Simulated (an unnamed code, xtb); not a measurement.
System: sum formula SiPH₄, net charge 0, doublet state. SMILES: [SiH3][PH]

Atoms: Si1, P2, H3, H4, H5, H6. Bonds: Si1-P2, Si1-H3, Si1-H4, Si1-H5, P2-H6.

Optimised bond lengths (Å) and angles (degrees) at several levels: GFN-FF with xtb; GFN2-xTB with xtb; SVWN5/def2-TZVP with the unnamed code; PBE/def2-TZVP with the unnamed code; r2SCAN/def2-TZVP with the unnamed code.

```csv
coordinate,GFN-FF,GFN2-xTB,SVWN5/def2-TZVP,PBE/def2-TZVP,r2SCAN/def2-TZVP
Si1-P2,2.206,2.224,2.228,2.261,2.250
Si1-H3,1.459,1.461,1.494,1.495,1.484
Si1-H4,1.459,1.465,1.500,1.499,1.488
P2-H6,1.359,1.391,1.438,1.438,1.426
P2-Si1-H3,116.3,107.0,109.8,109.3,109.5
P2-Si1-H4,116.2,110.5,110.7,110.8,110.6
```
